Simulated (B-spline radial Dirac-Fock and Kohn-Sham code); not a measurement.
Energy-loss ionisation edge P1 of Ts

System: the free tennessine atom in the configuration [Rn] 5f14 6d10 7s2 7p5 (predicted ground configuration). The computed values come from a radial finite-basis atomic code: the first Born approximation with generalised oscillator strengths from a Dirac-Hartree-Slater potential (longitudinal and transverse terms; continuum final states only, so no white lines or fine structure). The edge is taken at 213.8 eV (orbital energy of the model).

Partial cross sections σ(β, Δ) in barn, integrated over a window Δ above the edge and up to the collection semi-angle β, for parallel illumination:

```tsv
E₀ (kV)	β (mrad)	Δ = 25 eV	Δ = 50 eV	Δ = 100 eV	Δ = 200 eV	Δ = 300 eV
60	50	3580	6340	9620	12500	13600
60	100	3930	7450	11900	16200	18700
80	5	545	899	1290	1600	1700
80	100	3150	5990	9600	13100	15100
100	5	535	885	1280	1590	1700
100	10	867	1440	2090	2630	2840
100	50	2660	4870	7580	10200	11400
100	100	2680	5090	8160	11100	12800
120	50	?	?	?	?	?
120	100	2370	4490	7190	9790	11300
200	5	500	832	1210	1530	1650
200	50	1730	3260	5180	7050	8100
200	100	1730	3280	5250	7140	8220
300	100	1420	2680	4290	5830	6720
```

Problem. Give the row for 120 kV and 50 mrad.

Solution. 2360 b for 25 eV, 4360 b for 50 eV, 6850 b for 100 eV, 9280 b for 200 eV, 10500 b for 300 eV.
